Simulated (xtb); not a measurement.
xtb input (GFN2-xTB):

```bash
xtb mol.xyz --gfn 2 --ohess tight --chrg 0 --uhf 1
```
mol.xyz:
```
9

O      1.86600721    -0.56792867    -0.24938964
C      0.79457219    -0.18887409    -0.15303255
C      0.17535823     1.14435139    -0.34358407
C     -1.12587267     0.99125291    -0.03822551
C     -1.43561420    -0.33034522     0.37251981
O     -0.28240386    -1.01228917     0.29161376
H      0.71878547     1.94820871    -0.66821017
H     -1.92413419     1.83297989    -0.03343928
H     -2.29132375    -0.81550924     0.65110641
```

Output:

```
           -------------------------------------------------
          |                Calculation Setup                |
           -------------------------------------------------

           -------------------------------------------------
          |                 G F N 2 - x T B                 |
           -------------------------------------------------

        Reference                      10.1021/acs.jctc.8b01176
      * Hamiltonian:
        H0-scaling (s, p, d)           1.850000    2.230000    2.230000
        zeta-weighting                 0.500000
      * Dispersion:
        s8                             2.700000
        a1                             0.520000
        a2                             5.000000
        s9                             5.000000
      * Repulsion:
        kExp                           1.500000    1.000000
        rExp                           1.000000
      * Coulomb:
        alpha                          2.000000
        third order                    shell-resolved
        anisotropic                    true
        a3                             3.000000
        a5                             4.000000
        cn-shift                       1.200000
        cn-exp                         4.000000
        max-rad                        5.000000

          ...................................................
          :                      SETUP                      :
          :.................................................:
          :  # basis functions                  27          :
          :  # atomic orbitals                  27          :
          :  # shells                           15          :
          :  # electrons                        31          :
          :  max. iterations                   250          :
          :  Hamiltonian                  GFN2-xTB          :
          :  restarted?                      false          :
          :  GBSA solvation                  false          :
          :  PC potential                    false          :
          :  electronic temp.          300.0000000     K    :
          :  accuracy                    1.0000000          :
          :  -> integral cutoff          0.2500000E+02      :
          :  -> integral neglect         0.1000000E-07      :
          :  -> SCF convergence          0.1000000E-05 Eh   :
          :  -> wf. convergence          0.1000000E-03 e    :
          :  Broyden damping             0.4000000          :
          :  net charge                          0          :
          :  unpaired electrons                  1          :
          ...................................................

 iter      E             dE          RMSdq      gap      omega  full diag
   1    -18.3585680 -0.183586E+02  0.532E+00    3.99       0.0  T
   2    -18.3786338 -0.200659E-01  0.313E+00    3.82       1.0  T
   3    -18.3718308  0.680302E-02  0.191E+00    3.99       1.0  T
   4    -18.3883040 -0.164731E-01  0.449E-01    3.86       1.0  T
   5    -18.3894638 -0.115987E-02  0.100E-01    3.89       1.0  T
   6    -18.3894870 -0.232277E-04  0.543E-02    3.88       1.0  T
[...]

     #   Z          #   Z                                           value/Å
     1   8 O        2   6 C                                       1.2063506
     2   6 C        3   6 C                                       1.4422128 (max)
     3   6 C        4   6 C                                       1.3811128
     4   6 C        5   6 C                                       1.3864160
     2   6 C        6   8 O                                       1.4082330
     5   6 C        6   8 O                                       1.3261041
     3   6 C        7   1 H                                       1.0705322 (min)
     4   6 C        8   1 H                                       1.0715812
     5   6 C        9   1 H                                       1.0743487

 * 3 distinct bonds (by element types)

   Z      Z             #   av. dist./Å        max./Å        min./Å
   1 H    6 C           3     1.0721540     1.0743487     1.0705322
   6 C    6 C           3     1.4032472     1.4422128     1.3811128
   6 C    8 O           3     1.3135626     1.4082330     1.2063506

           -------------------------------------------------
          |               Frequency Printout                |
           -------------------------------------------------
 projected vibrational frequencies (cm⁻¹)
eigval :       -0.00    -0.00    -0.00     0.00     0.00     0.00
eigval :      245.41   473.82   502.80   650.62   672.18   736.65
eigval :      776.76   777.12   848.80   859.62  1031.85  1045.83
eigval :     1104.63  1136.25  1283.62  1384.55  1443.87  1720.49
eigval :     3144.07  3175.82  3192.57
 reduced masses (amu)
   1: 11.57   2: 13.69   3: 12.57   4: 12.68   5: 13.20   6: 13.11   7: 12.74   8: 13.71
   9:  9.59  10:  9.24  11: 13.50  12:  5.11  13: 11.88  14:  5.51  15:  3.27  16: 12.53
  17:  7.26  18:  3.01  19:  7.20  20:  6.21  21: 10.45  22: 11.36  23: 10.79  24: 13.35
  25:  1.84  26:  1.88  27:  1.94
 IR intensities (km·mol⁻¹)
   1:  1.77   2:  1.59   3:  0.68   4:  2.56   5:  4.56   6:  0.96   7:  1.40   8:  5.35
   9:  7.97  10:  4.03  11:  0.32  12: 33.14  13: 20.40  14: 17.11  15:  7.31  16: 29.85
  17: 13.46  18: 15.72  19:  0.23  20: 26.78  21: 65.64  22: 47.69  23: 40.93  24:351.52
  25:  0.15  26:  4.67  27:  0.32
 Raman intensities (Ä⁴*amu⁻¹)
   1:  0.00   2:  0.00   3:  0.00   4:  0.00   5:  0.00   6:  0.00   7:  0.00   8:  0.00
   9:  0.00  10:  0.00  11:  0.00  12:  0.00  13:  0.00  14:  0.00  15:  0.00  16:  0.00
  17:  0.00  18:  0.00  19:  0.00  20:  0.00  21:  0.00  22:  0.00  23:  0.00  24:  0.00
  25:  0.00  26:  0.00  27:  0.00
 output can be read by thermo (or use thermo option).
 writing <g98.out> molden fake output.
 recommended (thermochemical) frequency scaling factor: 1.0
           -------------------------------------------------
          |             Thermodynamic Functions             |
           -------------------------------------------------

cs  symmetry found (for desy threshold:  0.10E+00) used in thermo

          ...................................................
          :                      SETUP                      :
          :.................................................:
          :  # frequencies                          21      :
          :  # imaginary freq.                       0      :
          :  linear?                             false      :
          :  only rotor calc.                    false      :
          :  symmetry                               cs      :
          :  rotational number                       1      :
          :  scaling factor                  1.0000000      :
          :  rotor cutoff                   50.0000000 cm⁻¹ :
          :  imag. cutoff                  -20.0000000 cm⁻¹ :
          :.................................................:

    mode    ω/cm⁻¹     T·S(HO)/kcal·mol⁻¹    T·S(FR)/kcal·mol⁻¹   T·S(vib)
   ------------------------------------------------------------------------
       1    245.41    -0.52573 ( 99.83%)    -0.58509 (  0.17%)    -0.52583
Note: The following floating-point exceptions are signalling: IEEE_UNDERFLOW_FLAG IEEE_DENORMAL
normal termination of xtb
   ------------------------------------------------------------------------

   temp. (K)  partition function   enthalpy   heat capacity  entropy
                                   cal/mol     cal/K/mol   cal/K/mol   J/K/mol
 298.15  VIB   2.19                 1100.012     10.995      5.250
         ROT  0.855E+05              888.752      2.981     25.549
         INT  0.188E+06             1988.765     13.976     30.800
         TR   0.732E+27             1481.254      4.968     39.147
         TOT                        3470.0186    18.9440    69.9469   292.6580

       T/K    H(0)-H(T)+PV         H(T)/Eh          T*S/Eh         G(T)/Eh
   ------------------------------------------------------------------------
    298.15    0.552983E-02    0.652345E-01    0.332340E-01    0.320005E-01
   ------------------------------------------------------------------------

         :::::::::::::::::::::::::::::::::::::::::::::::::::::
         ::                  THERMODYNAMIC                  ::
         :::::::::::::::::::::::::::::::::::::::::::::::::::::
         :: total free energy         -18.138599906742 Eh   ::
         ::.................................................::
         :: total energy              -18.170600363140 Eh   ::
         :: zero point energy           0.059704679314 Eh   ::
         :: G(RRHO) w/o ZPVE           -0.027704222917 Eh   ::
         :: G(RRHO) contrib.            0.032000456397 Eh   ::
         :::::::::::::::::::::::::::::::::::::::::::::::::::::

optimized geometry written to: xtbopt.xyz

           -------------------------------------------------
          | TOTAL ENERGY              -18.170600363140 Eh   |
          | TOTAL ENTHALPY            -18.105365857164 Eh   |
          | TOTAL FREE ENERGY         -18.138599906742 Eh   |
          | GRADIENT NORM               0.000179626122 Eh/α |
          | HOMO-LUMO GAP               3.946195728737 eV   |
           -------------------------------------------------

------------------------------------------------------------------------
------------------------------------------------------------------------
 total:
 SCF:
 ANC optimizer:
 analytical hessian:
```
